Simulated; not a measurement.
The numbers below are computed, except where a source is named.
Species: Rb. Configuration: [Kr] 5s1.

Code: a radial shooting solver on a logarithmic mesh with Libxc functionals. Model: scalar-relativistic Kohn-Sham, r2SCAN, spin-unpolarised, spherical densities, finite nucleus; meta-GGA in the generalised Kohn-Sham scheme; Fermi nuclear charge, rms radius 4.2036 fm.

Energy parts (eV):
| part | energy |
|---|---|
| total | -81135.439 |
| kinetic | 83097.753 |
| electron-nucleus | -195519.768 |
| Hartree | 34037.245 |
| exchange-correlation | -2750.668 |

Orbitals (lengths in bohr, moments of r in powers of bohr; r(90%) holds 90 % of the orbital's charge):
orbital  occ.  eigenvalue (eV)  r(90%)      <r>     <r^2>       <r^4>
1s          2        -15071.12  0.0721  0.04030  0.002189  0.00001237
2s          2        -2023.668   0.275   0.1777   0.03723    0.002398
2p          6        -1791.710   0.253   0.1551   0.02943    0.001735
3s          2        -305.1178   0.756   0.5094    0.2980      0.1398
3p          6        -229.8572   0.787   0.5180    0.3135      0.1644
3d         10        -105.8865   0.854   0.5253    0.3380      0.2386
4s          2         -33.2073    2.16    1.461     2.434       9.340
4p          6         -16.7077    2.60    1.720     3.434       20.16
5s          1          -2.1982    8.18    5.471     34.19        1879
5p          0          -0.6694    10.4    7.056     56.53        5145

The highest occupied level is 5s at -2.198 eV. The electron density at the nucleus is 5.576e+04 e/bohr^3 (large components only). Summed over all electrons, <r^2> = 65.77 bohr^2, which gives a Langevin (diamagnetic) susceptibility term of -52.1 x 10^-6 cm^3/mol. The density falls to 0.001 e/bohr^3 at r = 4.45 bohr. For comparison, the ionisation energy in NIST's Atomic Spectra Database is 4.177 eV (measured). In exact Kohn-Sham theory the highest level is minus the ionisation energy, but local and semilocal functionals leave it too shallow, through self-interaction and a potential that decays too fast; potentials with the right tail come closer.

Beside tabulated values, note that spin-unpolarised runs miss the spin-polarisation part of the exchange energy of open shells.

Cost: the calculation behind this took 0.16 s of wall time on one thread of Arm Neoverse N1. The host was shared with other jobs.
